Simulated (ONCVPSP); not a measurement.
# Np (Z = 93): variants of one ONCV potential

Base potential:

```
Element                 : Np (Z = 93)
Generator               : ONCVPSP 4.0.1
Type                    : optimised norm-conserving Vanderbilt (ONCV)
Functional              : PBEsol
Relativity              : scalar-relativistic
Frozen core             : [Xe] 4f14
Valence charge          : 25
Reference configuration : 5d10 5f4 6s2 6p6 6d1 7s2
Partial waves           : 6s+7s: rc 2.50 bohr, ncon 4, nbas 9, qcut 4.4 1/bohr, 2 projectors; 6p: rc 1.95 bohr, ncon 4, nbas 7, qcut 4.3 1/bohr, 2 projectors, debl 3.3 Ha; 5d+6d: rc 1.70 bohr, ncon 4, nbas 8, qcut 8.9 1/bohr, 2 projectors; 5f: rc 1.80 bohr, ncon 3, nbas 8, qcut 10 1/bohr, 1 projector
Local potential         : polynomial inside 1.65 bohr (lpopt 5, dvloc0 6 Ha)
Core correction         : Teter function, fcfact 3.5, rcfact 1.15
```

Cutoffs, loose and tight: the cutoffs (Ha) at which the residual kinetic energy of the hardest occupied pseudo-wave falls to 1 and 0.1 mHa per electron. They do not see the model core or the augmentation charge, which bear on the density cutoff. Test errors are all-electron minus pseudo excitation energies from the reference, over the configurations 5d10 5f4 6s2 6p6 6d1 7s1; 5d10 5f4 6s2 6p6 6d1 7s0; 5d10 5f4 6s2 6p6 6d0 7s0; 5d10 5f3 6s2 6p6 6d1 7s2. A dash means not determined; rows that change the core or the reference have their own tests. The largest error is taken over the tests solved by every variant that gives reliable tests at all: 5d10 5f3 6s2 6p6 6d1 7s2; 5d10 5f4 6s2 6p6 6d1 7s0; 5d10 5f4 6s2 6p6 6d1 7s1.

A true bound ghost makes a file unfit for plane-wave use even where its test errors are small: the radial tests pick states by their node count and pass the ghost by.

```csv
change,outcome,"cutoff, loose","cutoff, tight",bound ghosts,GHOST(+) flags above zero,largest test error (meV)
base,generated,37 Ha,41 Ha,none,s,+100
"p: rc 1.62; local potential polynomial inside 1.62 bohr (lpopt 5, dvloc0 6 Ha)",generated,40 Ha,52 Ha,none,s,+95
p: rc 1.92,generated,37 Ha,41 Ha,none,s,+99
p: rc 2.24,generated,37 Ha,41 Ha,none,s,+115
p: rc 2.52,generated,37 Ha,41 Ha,none,s,+126
p: rc 2.82,generated,37 Ha,41 Ha,none,s,+135
```

Question: What comes out with this change to the base: p: rc 1.34; local potential polynomial inside 1.34 bohr (lpopt 5, dvloc0 6 Ha)?

Answer: outcome: generated; cutoff, loose: 80 Ha; cutoff, tight: 112 Ha; bound ghosts: p; GHOST(+) flags above zero: s; largest test error (meV): +104.

Reading the sweep of the p radius (base included, trends over the rows without a ghost): The loose cutoff stays near 37 Ha. Bound ghosts are found at 1.34 bohr.

Cost: 7 timed runs behind this needed 9 to 10 s of wall time each (median 9.7 s), on one thread (processor not recorded).
